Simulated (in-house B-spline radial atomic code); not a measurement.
# One electron outside the [Xe] 4f14 5d10 core: the thorium ion Th¹¹⁺

Computed with an all-electron radial atomic-structure program (B-spline basis), no-pair Dirac-Coulomb Hamiltonian, finite nucleus. Rungs: frozen-core Dirac-Hartree-Fock (DHF); Brueckner orbitals from the second-order correlation potential; the same with the Coulomb interaction screened by the core and the hole-particle interaction summed; Breit and QED terms from differences of relaxed Dirac-Fock atoms, where computed. Partial waves beyond l = 6 are extrapolated. The tables show a selection of states; those near core-excited levels, with erratic corrections or far from their DHF start are never shown.

Command:
```bash
python run_mb.py task.json out
```
Settings (nuclear radius in fm, box in bohr, cutoff in hartree):
```
basis_form          2
Z                   90
core_configuration  [Xe] 4f14 5d10
rms_radius          5.7848
mass_number         232
speed_of_light      137.036
box_radius          24.167
lmax                6
intervals           64
virtual_cutoff      16200.0
```

Cost of the run: 5.9 min on 1 thread of Arm Neoverse V1, with other jobs on the host.

Removal energies (eV):

| state | DHF | second order | screened | Breit + QED | final |
| --- | --- | --- | --- | --- | --- |
| 6s1/2 | 181.579 | 184.915 | 184.176 | -0.304 | 183.872 |
| 6p1/2 | 161.226 | 164.274 | 163.624 | -0.24 | 163.384 |
| 6p3/2 | 149.46 | 152.102 | 151.538 | -0.116 | 151.422 |
| 5f5/2 | 144.429 | ? | ? | ? | ? |
| 5f7/2 | 143.688 | ? | ? | ? | ? |

(1) What does correlation do to 5f7/2?

(2) What does correlation do to 5f5/2?

(3) How does the lowest state compare with the NIST ionisation energy?

Electric-dipole lines from 6s1/2 (reduced matrix elements in atomic units, length form, static core polarisation, sign of DHF taken positive):

| upper | DHF | + core polarisation | + Brueckner | λ (nm) | A (s⁻¹) |
| --- | --- | --- | --- | --- | --- |
| 6p1/2 | 1.173 | 0.9478 | 0.938 | 60.515 | 4.02e+09 |
| 6p3/2 | 1.647 | 1.351 | 1.336 | 38.208 | 1.62e+10 |

Magnetic hyperfine constants per unit nuclear g factor (MHz, nucleus as a uniformly magnetised ball; they apply to isotopes with nuclear spin):

```tsv
state	DHF	+ core polarisation	+ Brueckner
6s1/2	234000	251200	256600
6p1/2	69130	73790	76160
6p3/2	5051	6200	6475
```

Answers

(1) It adds 2.492 eV to the removal energy in second order and 2.188 eV with screening, giving 145.876 eV before Breit and QED terms, which weren't computed for this state.

(2) It adds 2.619 eV to the removal energy in second order and 2.293 eV with screening, giving 146.722 eV before Breit and QED terms, which weren't computed for this state.

(3) 6s1/2 is bound by 183.9 eV, without recoil; NIST lists 181 ± 2.5 eV (tabulated theory), a difference of +2.9 eV.
